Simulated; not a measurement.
A set of 12 reactions (isomerisation), with CCSD(T)/CBS values in kJ/mol:

```csv
reaction,ΔE
`B1NC[SiH2]1` → `B1CN[SiH2]1`,106.1
`N[SiH2][CH2][GeH3]` → `NC[SiH2][GeH3]`,120.1
`C=CN[SiH3]` → `C[SiH]1CN1`,34.3
`BOC[SiH3]` → `OCB[SiH3]`,147.9
`C=COCCCl` → `C/C(Cl)=C/CO`,-34.2
`C[C](=N)[SnH3]` → `C[CH2][Sn][NH2]`,-168.9
`C=CC[SiH2]F` → `C=C(F)C[SiH3]`,201.0
`C#C[SiH2][GeH3]` → `[SiH3][C]1=[CH][GeH2]1`,64.5
`C=CN[SiH3]` → `C1C[SiH2]N1`,-9.1
`B[CH2][AlH][CH3]` → `CB[CH2][AlH2]`,0.2
`C#CB(C)CCl` → `C=C=C(C)BCl`,-76.9
`C/N=C(\C)[SiH3]` → `CNC1C[SiH2]1`,62.3
```

Program: an electronic-structure code. Geometries: PBE0-D4/def2-TZVP. ΔE: electronic, gas phase. CCSD(T)/CBS adds triple-zeta CCSD(T) − MP2 to the extrapolated MP2 energy (def2 sets, frozen cores). This one scheme is used for every species. Double bonds are as drawn, so ΔE can hold a change between cis and trans. DFT in def2-TZVPP. B3LYP here is the variant with VWN-RPA as its local correlation; programs differ in this. Elements past krypton have def2 core potentials. For Ge, Sn outer-core shells are correlated without core-valence functions, which leaves a few kJ/mol of doubt a bond. Scalar relativity is left out up to krypton. Each species was taken in one conformer, which may not be the lowest. Close contacts that the SMILES don't draw, and that count in the energies: Si···N 2.39 Å in `B1NC[SiH2]1`.

(1) Give the mean, mean absolute and largest difference (level minus CCSD(T)/CBS, kJ/mol) for: PBE-D4, r2SCAN-D4, PBE0-D4, B3LYP-D4, ωB97X-V, ωB97M-V, B2PLYP, PBE, HF/def2-TZVPP, CCSD(T)/def2-TZVPP, HF/def2-QZVPP, HF/CBS(def2), MP2/CBS(def2), CCSD/CBS(def2). (An estimate is asked.)

The largest T1 diagnostic in the set is 0.015, for `C[CH2][Sn][NH2]` (customary mark 0.02).

CCSD(T)/CBS is a level of theory with its own doubt, and the functionals carry their triple-zeta basis error, so these figures describe this set and don't rank the functionals.

Answers

(1) The program gave:
```tsv
level	mean	mean absolute	largest
PBE-D4	-8.2	10.1	-25.4
r2SCAN-D4	-3.9	6.3	-18.3
PBE0-D4	-8.6	9.6	-18.7
B3LYP-D4	1.2	7.7	16.0
ωB97X-V	-3.3	6.8	-15.4
ωB97M-V	-1.8	4.2	-11.4
B2PLYP	2.4	5.0	10.8
PBE	-7.8	10.2	-25.3
HF/def2-TZVPP	10.9	16.3	37.1
CCSD(T)/def2-TZVPP	1.9	3.6	14.5
HF/def2-QZVPP	11.1	16.4	36.8
HF/CBS(def2)	11.1	16.4	36.8
MP2/CBS(def2)	-2.1	7.7	-21.7
CCSD/CBS(def2)	0.1	2.0	-4.8
```

Wall times of runs on species here (10 to 14 atoms): PBE-D4/def2-TZVPP single point (23 runs), 1.4 to 7.5 s each on 2 to 4 threads, plus one NVIDIA H100 GPU for 2 of the runs; wB97X-V/def2-TZVPP single point (23 runs), 4 to 19 s each on 2 to 4 threads, plus one NVIDIA H100 GPU for 2 of the runs; MP2/def2-QZVPP single point (22 runs), 2.4 to 47 s each on 2 to 4 threads, plus one NVIDIA H100 GPU for 3 of the runs; CCSD(T)/def2-TZVPP single point (23 runs), 2.2 s to 8.7 min each on 2 to 4 threads, plus one NVIDIA H100 GPU for 4 of the runs. They ran on various AMD EPYC and Arm Neoverse processors (where recorded). Some hosts and some GPUs were shared, and the program was a development build.
